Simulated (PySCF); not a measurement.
Si(CCH)2(F)(Me) (C5H5FSi), SMILES C#C[Si](C)(F)C#C. Heavy atoms are numbered as in [CH:1]#[C:2][Si:3]([CH3:4])([F:5])[C:6]#[CH:7]. Hydrogens are named by the atom that carries them.

Geometry: ωB97X-D3(BJ)/def2-SVP.

Method: PySCF with PBE/def2-TZVP.

ESP charges are fitted to the potential on shells at 1.4 to 2.0 van der Waals radii. Atomic charges (e), one atom of each kind:

```
atom      Mulliken    IAO  ESP fit  Löwdin  meta-Löwdin
--------  --------  -----  -------  ------  -----------
C1 (CH)      -0.10  -0.17    -0.27   -0.07          [?]
C2           -0.16  -0.35    -0.26   -0.15        -0.30
Si3           0.50   1.36     1.00    0.13          [?]
C4 (CH3)     -0.47  -0.76    -0.84   -0.41        -0.62
F5           -0.28  -0.51    -0.32    0.04          [?]
H on C1       0.17   0.21     0.28    0.13         0.18
H on C4       0.15   0.17     0.22    0.14         0.14
```

Q: Complete the blanks. (The exact figures need the calculation; the answer reports its results.)

A: 
- C1 (CH), meta-Löwdin: -0.13
- Si3, meta-Löwdin: 1.17
- F5, meta-Löwdin: -0.48

Computed Mayer and Wiberg (Löwdin basis) orders of the bonds:
```csv
bond,Mayer,Wiberg
C1–C2,2.60,2.99
C2–Si3,1.04,1.08
Si3–C4,1.01,1.18
Si3–F5,1.18,1.66
Si3–C6,1.04,1.08
C6–C7,2.60,2.99
```
